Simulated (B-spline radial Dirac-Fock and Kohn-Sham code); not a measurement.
**How the binding energies of Am add up**

System: neutral americium in the configuration [Rn] 5f7 7s2; nuclear rms radius 5.9048 fm (A = 243).

These are calculated numbers from a radial atomic solver; the model is Dirac-Fock energy differences between relaxed states, corrected for Breit and QED terms. Correlation energy is missing from these numbers. Energies are counted from the vacuum level.

All terms are in eV, carry their sign (relaxation lowers the binding energy) and add up to the binding energy; ⟨r⟩ is the mean radius of the orbital in the initial state.

```
subshell  −ε (Koopmans)  relaxation    Gaunt  retardation  self-energy  vacuum polarisation  binding energy  ⟨r⟩ (bohr)
       K       125907.8     -110.37  -594.81        57.75      -389.36               101.90        124972.9       0.013
      L1        23999.9      -67.31   -73.53         5.78       -65.07                16.50         23816.3       0.054
      L2        23143.7      -73.36  -123.69        11.50        -6.73                 2.17         22953.6       0.043
      L3        18644.4      -66.65   -77.03        18.68        -6.02                -0.48         18512.9       0.054
      M1         6207.9      -39.68   -14.75         1.18       -15.29                 3.88          6143.2       0.140
      M2         5818.1      -41.37   -24.74         1.86        -1.98                 0.57          5752.5       0.131
      M3         4762.5      -37.65   -14.90         3.82        -1.61                -0.15          4712.0       0.150
      M4         4152.9      -41.49   -11.04         1.09         0.95                -0.17          4102.2       0.130
      M5         3944.2      -40.29    -7.76         1.20         0.43                -0.16          3897.6       0.135
      N1         1657.4      -20.21    -3.44         0.28        -4.11                 1.05          1631.0       0.304
      N2         1478.7      -20.42    -5.88         0.42        -0.45                 0.14          1452.5       0.302
      N3         1195.6      -18.45    -3.18         0.93        -0.36                -0.05          1174.5       0.337
      N4          911.4      -18.80    -1.85         0.15         0.29                -0.06           891.2       0.333
      N5          859.6      -18.23    -1.06         0.18         0.16                -0.05           840.6       0.344
      N6          484.9      -19.20     0.04        -0.10         0.27                -0.04           465.8       0.331
      N7          471.2      -18.89     0.40        -0.09         0.21                -0.04           452.8       0.336
      O1          387.1       -9.66    -0.77         0.06        -1.02                 0.26           376.0       0.631
      O2          313.7       -9.33    -1.28         0.08        -0.07                 0.03           303.1       0.654
      O3          244.6       -8.19    -0.61         0.21        -0.05                -0.02           236.0       0.730
      O4          134.0       -7.23    -0.22         0.01         0.09                -0.02           126.7       0.813
      O5          123.4       -6.87    -0.06         0.02         0.06                -0.02           116.6       0.841
    O6,7           8.46       -3.79     0.12        -0.02         0.05                -0.01            4.81       1.340
      P1          61.33       -2.86    -0.14         0.01        -0.19                 0.05           58.20       1.412
      P2          37.76       -2.55    -0.20         0.01         0.00                 0.00           35.03       1.569
      P3          26.05       -1.91    -0.07         0.03         0.01                -0.01           24.10       1.830
      Q1           5.20       -0.19    -0.01         0.00        -0.01                 0.00            5.00       4.403
```

For the deepest level, K (1s), the Breit terms make up -0.430 % of the binding energy, QED -0.230 % and orbital relaxation -0.088 %.

Spin-orbit splittings: 2p 4440.7 eV, 3p 1040.5 eV, 3d 204.7 eV, 4p 278.0 eV, 4d 50.59 eV, 4f 13.09 eV, 5p 67.20 eV, 5d 10.11 eV.

Going to the tabulated ground configuration of the next ion removes an electron from Q1 (7s), computed at 5.00 eV. NIST lists 5.97381 eV as the ionisation energy of this species (measured), +0.98 eV from the computed value. Where a p, d or f shell is open in either ion the computed value averages over both j values and all terms, while the table refers to the lowest levels; that difference holds spin-orbit splitting (largest in heavy or highly charged ions), term energies where several electrons share open shells, and correlation, and it can reach 10 % or more.
